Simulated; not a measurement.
Reactions of `CCOC[SiH3]`.

Isolated molecules relaxed with PBE0-D4/def2-TZVP; ΔE leaves out vibrations. CCSD(T)/CBS adds triple-zeta CCSD(T) − MP2 to the extrapolated MP2 energy (def2 sets, frozen cores). This one scheme is used for every species. Functionals use def2-TZVPP. B3LYP here is the variant with VWN-RPA as its local correlation; programs differ in this. One conformer a species, not always the lowest.

```
                                                           reaction  B2PLYP (eV)  B3LYP-D4 (eV)  HF/CBS(def2) (eV)  PBE0-D4 (eV)
                `CCOC[SiH3]` + `NB(O)Cl` → `NB(Cl)O[SiH3]` + `CCOC`        -1.09          -1.07              -1.31         -0.96
                                        `CCOC[SiH3]` → `COC[SiH2]C`        -0.28          -0.31              -0.21         -0.32
                                      `CCOC[SiH3]` → `C[SiH2]C(C)O`        -0.76          -0.75              -0.63         -0.82
                                       `CCOC[SiH3]` → `C[SiH](C)CO`        -1.10          -1.10              -0.95         -1.17
`CCOC[SiH3]` + `C=C[Si](N)(O)Cl` → `C=C[Si](N)(Cl)O[SiH3]` + `CCOC`        -1.36          -1.36              -1.60         -1.25
                                `CCOC[SiH3]` + H–F → `CCOCF` + SiH₄         0.13           0.15              -0.07          0.20
                                `CCOC[SiH3]` + NH₃ → `CCOCN` + SiH₄         0.17           0.20               0.07          0.19
                            `CCOC[SiH3]` + NH₃ → `NCOC[SiH3]` + CH₄         0.06           0.05               0.06          0.06
                                      `CCOC[SiH3]` → `C[Si](C)(C)O`        -3.39          -3.33              -3.26         -3.37
       `CCOC[SiH3]` + `[F][AlH][SH]` → `[F][AlH][S][SiH3]` + `CCOC`        -0.83          -0.81              -0.88         -0.86
```

Q: Give the CCSD(T)/CBS values in the same order. (An estimate is asked.)

A: Computed: -1.06, -0.29, -0.83, -1.17, -1.33, 0.28, 0.24, 0.11, -3.47, -0.84 eV.

Largest T1 diagnostic: 0.012, for `[F][AlH][S][SiH3]`.

Wall times of runs on species here (2 to 15 atoms): PBE0-D4/def2-TZVPP single point (19 runs), 0.15 to 9 s each on 2 to 4 threads, plus one NVIDIA H100 GPU for 2 of the runs; PBE0-D4/def2-TZVP vibrational analysis (14 runs), 1.2 s to 5.2 min each on 2 to 4 threads, plus one NVIDIA H100 GPU for one of the runs. They ran on various AMD EPYC, Arm Neoverse and Intel Xeon processors (where recorded). Some hosts and some GPUs were shared with other jobs. The program was a development build.
